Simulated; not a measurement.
Isolated molecules relaxed with PBE0-D4/def2-TZVP; ΔE leaves out vibrations. CBS: MP2 limit from def2 TZ/QZ plus the TZ coupled-cluster correction, frozen cores. Functionals use def2-TZVPP. B3LYP here is the variant with VWN-RPA as its local correlation; programs differ in this. HSE06 is defined as in plane-wave codes. For Se outer-core shells are correlated without core-valence functions, which leaves a few kJ/mol of doubt a bond. Scalar relativity is left out up to krypton. One conformer a species, not always the lowest.

Consider the formal exchange of groups at a B–O bond: `CC(=O)OBCl` + `C=CB[SeH]` → `ClBB[SeH]` + `C=COC(C)=O`.

```tsv
level	ΔE (kJ/mol)	difference from CCSD(T)/CBS
LDA (SPW92)	186.2	-17.1
PBE-D4	185.8	-17.5
revPBE-D4	185.3	-18.0
BLYP-D4	193.9	-9.4
r2SCAN-D4	196.2	-7.1
PBE0-D4	191.9	-11.4
B3LYP-D4	198.4	-4.9
r2SCANh-D4	197.9	-5.4
r2SCAN0-D4	200.2	-3.1
HSE06-D4	192.1	-11.2
CAM-B3LYP-D4	200.3	-3.0
ωB97X-V	194.7	-8.6
ωB97M-V	202.9	-0.4
B2PLYP	204.3	1.0
PBE-QIDH	202.4	-0.9
PBE	185.8	-17.5
revPBE	184.6	-18.7
BLYP	193.7	-9.6
PBE0	192.0	-11.3
r2SCANh	197.9	-5.4
r2SCAN0	200.2	-3.1
HSE06	192.2	-11.1
BHLYP	205.6	2.3
CAM-B3LYP	200.4	-2.9
LC-ωPBE	192.2	-11.1
RPA@PBE/def2-TZVPP	198.9	-4.4
HF/def2-SVP	215.7	12.4
MP2/def2-SVP	219.6	16.3
CCSD/def2-SVP	209.3	6.0
CCSD(T)/def2-SVP	208.8	5.5
HF/def2-TZVPP	211.7	8.4
MP2/def2-TZVPP	212.9	9.6
SCS-MP2/def2-TZVPP	210.2	6.9
CCSD/def2-TZVPP	204.6	1.3
CCSD(T)/def2-TZVPP	203.8	0.5
HF/def2-QZVPP	212.2	8.9
MP2/def2-QZVPP	212.9	9.6
SCS-MP2/def2-QZVPP	210.4	7.1
MP2/CBS(def2)	212.5	9.2
CCSD/CBS(def2)	204.1	0.8
CCSD(T)/CBS	203.3	0
```

Largest T1 diagnostic among the species: 0.014.

Leaving LDA and LC-ωPBE aside and taking each functional with its dispersion term where it has one, the values, not all of them listed here, spread over 19.9 kJ/mol, from revPBE-D4 to BHLYP-D4. From BLYP to BHLYP (50 % exact exchange), in def2-TZVPP and without D4, ΔE moves by +11.9 kJ/mol.

CCSD(T)/CBS has its own doubt, a few kJ/mol and more with outer-core shells, so smaller differences from it don't rank the levels.

Wall times of runs on species here (7 to 12 atoms): revPBE-D4/def2-TZVPP single point (4 runs), 1.8 to 2.3 s each; PBE0-D4/def2-TZVPP single point (4 runs), 2.3 to 4.1 s each; r2SCAN-D4/def2-TZVPP single point (4 runs), 3.5 to 5.5 s each; CCSD(T)/def2-SVP single point (4 runs), 3.7 to 10 s each; wB97M-V/def2-TZVPP single point (4 runs), 8.5 to 13 s each; PBE0-D4/def2-TZVP vibrational analysis (4 runs), 1.7 to 3.3 min each. They ran on 2 to 4 threads of various Arm Neoverse and Intel Xeon processors. The hosts were shared with other jobs. The program was a development build.
